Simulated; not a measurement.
def2 core potentials replace the inner electrons of Sn.

Si10Sn4H20 nanodot, form with Sn on one chosen set of sites (charge 0, multiplicity 1)

Computed with PBE0-D3(BJ)/def2-SVP // PBE-D3(BJ)/def2-SVP.

```yaml
HOMO: -7.13 eV
dipole_moment: 0.030 e·Å
LUMO: -1.21 eV
HOMO–LUMO gap: 5.92 eV
vertical ionisation energy (Delta-SCF): 8.23 eV
total_energy: -102377.07 eV
```

```xyz
34

Sn    -2.1754     0.7365     0.7419
Si    -0.7080    -0.7080     2.3135
Si    -0.5999     2.1808    -0.7306
Sn     0.7365    -2.1754     0.7419
Si     0.8081     0.8081    -2.0256
Si     2.1808    -0.5999    -0.7306
Si    -3.5807    -0.8373    -0.7668
Si    -2.1797    -2.1797    -2.0995
Si    -0.8373    -3.5807    -0.7668
Sn    -0.6669    -0.6668    -3.5679
Si     0.6453     0.6453     3.6763
Si     0.6679     3.6106     0.6403
Sn     2.1455     2.1455     2.1852
Si     3.6106     0.6678     0.6403
H     -3.2115     1.7894     1.6570
H     -1.5963    -1.5963     3.1559
H     -1.4520     2.9868    -1.6859
H      1.7894    -3.2115     1.6570
H      1.6935     1.6935    -2.8752
H      2.9867    -1.4520    -1.6859
H     -4.4664    -0.0054    -1.6617
H     -4.4692    -1.7015     0.0948
H     -3.0383    -3.0383    -3.0022
H     -0.0054    -4.4664    -1.6617
H     -1.7016    -4.4692     0.0948
H      0.3294    -1.6543    -4.5867
H     -1.6543     0.3295    -4.5867
H     -0.2103     1.5157     4.5644
H      1.5157    -0.2104     4.5644
H     -0.2441     4.4903     1.4598
H      1.5483     4.5020    -0.2015
H      3.1471     3.1470     3.1895
H      4.4903    -0.2441     1.4598
H      4.5021     1.5483    -0.2015
```
Charge 0, spin multiplicity 1.
